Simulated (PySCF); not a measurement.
## Curvature of the energy in the electron number along the 6p block

Calculated with PySCF 2.14, in def2-TZVPPD with the def2 core potential (60 electrons), ECP: one orbital is emptied in steps, and each cell gives the departure of E from the straight line at half an electron, in eV (from a cubic fit). The exact functional gives zero.

```tsv
species	orbital	LDA	PBE	r2SCAN	PBE0	BHandHLYP	LC-wPBE	wB97X	UHF
Tl	6p alpha	-0.73	-0.70	-0.64	-0.51	-0.35	0.02	-0.06	0.05
Bi	6p alpha	-0.88	-0.86	-0.79	-0.61	-0.40	0.00	-0.07	0.11
At	6p beta	-0.95	-0.91	-0.82	-0.64	-0.41	0.01	-0.15	0.18
Rn	6p beta	-1.01	-0.98	-0.88	-0.68	-0.42	-0.02	-0.14	0.20
```

Question: Estimate the missing row, Pb.

Answer: The calculation gives LDA -0.81; PBE -0.78; r2SCAN -0.71; PBE0 -0.56; BHandHLYP -0.37; LC-wPBE 0.02; wB97X -0.06; UHF 0.09.

Question: How does the mean departure depend on the functional?

Answer: LDA -0.87 eV; PBE -0.84 eV; r2SCAN -0.77 eV; PBE0 -0.60 eV; BHandHLYP -0.39 eV; LC-wPBE 0.01 eV; wB97X -0.10 eV; UHF 0.13 eV. Semilocal functionals are convex (delocalisation error), Hartree-Fock is concave or straight, and exact exchange removes curvature roughly in proportion to its share, so among the functionals the range-separated hybrids usually come closest to zero.

No spin-orbit coupling is included.

Time and hardware: 32 of the runs behind this (PySCF) took 0.48 to 14 s of wall time each (median 5.7 s), on one thread of Arm Neoverse V1 or Arm Neoverse V2. The hosts were shared with other jobs, which can slow a run.
